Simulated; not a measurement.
Input:
A basis named .json is the Basis Set Exchange file of that set.

Input:
```yaml
crystal:
  periodic: [false, false, false]
  atoms:
    - {symbol: Sb, position_ang: [0.00108767, 0.04563180, 0.00046138]}
    - {symbol: H, position_ang: [-1.24162337, -1.13465111, -0.01431337]}
    - {symbol: H, position_ang: [1.18615228, -1.19257051, -0.00921681]}
basis:
  gaussian:
    orbitals: def2-QZVPPD.json
    fitting: {mean_field: def2-universal-jkfit, correlation: def2-QZVPPD-RIFIT.json}
total_charge: 1
magnetization: {spin_polarized: false}
correlation: {method: mp2, electrons: outside_noble_gas}
```

### Question
What final total energy does it print?

### Answer
-240.21082 Eh (RI-MP2/def2-QZVPPD). The basis has 154 functions.
